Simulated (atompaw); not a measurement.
# Scattering properties, PAW (atompaw) potential for Cd

cadmium, PAW, made with atompaw 4.2.0.5 (PBE, scalar-relativistic). Core [Ar] 3d10, reference 4s2 4p6 4d10 5s1.75 5p0 (charge +0.25). Waves: 4s (bound): rc 1.35 bohr; 5s (bound): rc 1.80 bohr; 4p (bound): rc 1.35 bohr; 5p (bound, empty): rc 1.80 bohr; 4d (bound): rc 1.80 bohr; 4d channel at 0.05 Ry: rc 1.80 bohr. Local part: troulliermartins scheme with l = 3 at 0 Ry, radius 1.25 bohr. Core correction: smooth core density matched at 1.35 bohr. Augmentation charge: besselshape compensation charge, radius 1.65 bohr; PAW radius 1.80 bohr; waves and projectors: custom polynom2 7 10 vanderbiltortho.

The phase is arctan(r·u′/u) with u = r·R(r), unwrapped; energies in Ry, scanned from -10 to 5 Ry. A pole is an energy at which the radial function vanishes at the test radius. The pseudo phase is shifted by a multiple of π to meet the all-electron one at the reference energy, and phase errors are pseudo minus all-electron; the curves can meet again beyond the range given. Levels narrower than the energy grid can be missing from the lists of poles.

| channel | radius (bohr) | reference energy (Ry) | poles, all-electron | poles, pseudo | unbroken range about the reference energy with phases within 0.05 rad | phase error 1 Ry above the reference energy (rad) |
| --- | --- | --- | --- | --- | --- | --- |
| s | 1.81 | -0.54 | -7.74 | -7.74, 1.32 | below 0.6 | -0.032 |
| p | 1.81 | -0.19 | -4.70 | -4.70 | below 1.6 | -0.005 |
| d | 1.81 | -1.01 | 0.04 | 0.04 | below 5.0 | -0.000 |

Phases in the d channel:

```tsv
E (Ry)	all-electron	pseudo
-10.00	1.391	1.391
-9.52	1.386	1.386
-9.04	1.381	1.380
-8.56	1.375	1.374
-8.08	1.368	1.368
-7.60	1.361	1.361
-7.12	1.353	1.353
-6.64	1.343	1.343
-6.16	1.333	1.333
-5.68	1.320	1.320
-5.20	1.305	1.305
-4.72	1.287	1.286
-4.24	1.263	1.263
-3.76	1.232	1.232
-3.28	1.187	1.187
-2.80	1.117	1.117
-2.32	0.987	0.987
-1.84	0.665	0.665
-1.36	-0.312	-0.312
-0.88	-1.175	-1.175
-0.40	-1.454	-1.454
0.08	-1.578	-1.578
0.56	-1.652	-1.652
1.04	-1.707	-1.707
1.52	-1.754	-1.754
2.00	-1.798	-1.799
2.48	-1.846	-1.847
2.96	-1.901	-1.903
3.44	-1.970	-1.974
3.92	-2.062	-2.071
4.40	-2.197	-2.215
4.88	-2.409	-2.451
```

The atompaw run behind this needed 4.3 s on one thread (processor not recorded).
